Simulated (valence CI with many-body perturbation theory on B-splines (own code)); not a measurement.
Values are calculated unless marked as measured or tabulated.
## Nd XXI: what the settings do

Level of theory: relativistic CI+MBPT: four valence electrons over a frozen Dirac-Fock core [Kr], a basis of 6 s, 6 p, 5 d, 5 f, 1 g functions for each j, with the one-electron correlation potential Σ1, the two-electron term Σ2, the three-electron term Σ3, Breit, model QED; selected CI, second order for the rest, scaled by the run's own slope (own B-spline code, finite nucleus).

No measured levels were compared; by estimate terms of the open shell hold to 2 to 4 % of their energy, and close levels can change places. Only levels of the ground parity were solved; by the run's estimate the other parity begins above the list, which can be wrong where configurations are misplaced.

The reference run has the lowest level (4d3/2^4) J=0 and an ionisation energy of 602.971 eV. Its largest variational space holds 9823 state functions.

Levels are named by their leading jj configuration (3d3/2^4 stands for four electrons in 3d with j = 3/2), which in mixed levels can hold well under half, so a name can repeat and another be missing. Letters in brackets count levels of one name in rising energy.

Changed runs:
A. selection threshold (hartree) 2e-08 → 1e-05
B. size limit of the variational space 10000 → 3000; second order for the rest on → off
C. highest l in the core sums 6 → 4
D. cutoff of virtual states (hartree) 7200 → 32 (bad on purpose)

Excitation energies of the reference run in cm⁻¹, and shifts in cm⁻¹:

| Level | Reference | A | B | C | D |
| --- | --- | --- | --- | --- | --- |
| (4d3/2^3 4d5/2) J=1 | 23158 | +0.2 | +44 | +87 | -63 |
| (4d3/2^3 4d5/2) J=2 | 38745 | 0 | +118 | +111 | -85 |
| (4d3/2^3 4d5/2) J=3 | 48123 | -0.2 | +154 | +108 | -82 |
| (4d3/2^3 4d5/2) J=4 | 49521 | -0.1 | +207 | +117 | -42 |
| (4d3/2^2 4d5/2^2) J=0 | 70631 | +0.2 | +0.1 | +2.7 | -139 |
| (4d3/2^2 4d5/2^2) J=4 [a] | 73839 | +0.3 | +189 | +205 | -80 |
| (4d3/2^2 4d5/2^2) J=3 [a] | 82076 | -0.7 | +252 | +118 | -60 |
| (4d3/2^2 4d5/2^2) J=2 [a] | 84034 | -1.5 | +284 | -1.6 | -87 |
| (4d3/2^2 4d5/2^2) J=5 | 88866 | +0.4 | +128 | +257 | -48 |
| (4d3/2^2 4d5/2^2) J=1 | 92298 | -0.8 | +102 | -27 | -143 |
| (4d3/2^2 4d5/2^2) J=6 | 95528 | 0 | +43 | +319 | -33 |
| (4d3/2^2 4d5/2^2) J=4 [b] | 103252 | -0.9 | +275 | +146 | -69 |
| Ionisation energy (eV) | 602.971 | +0.0022 | +0.00059 | +0.134 | -0.497 |

Timing: 5 timed runs behind this took 20 to 29 s of wall time each (median 25 s), on one thread of Intel Xeon 6975P-C (Granite Rapids). The hosts were shared with other jobs, which can slow a run.
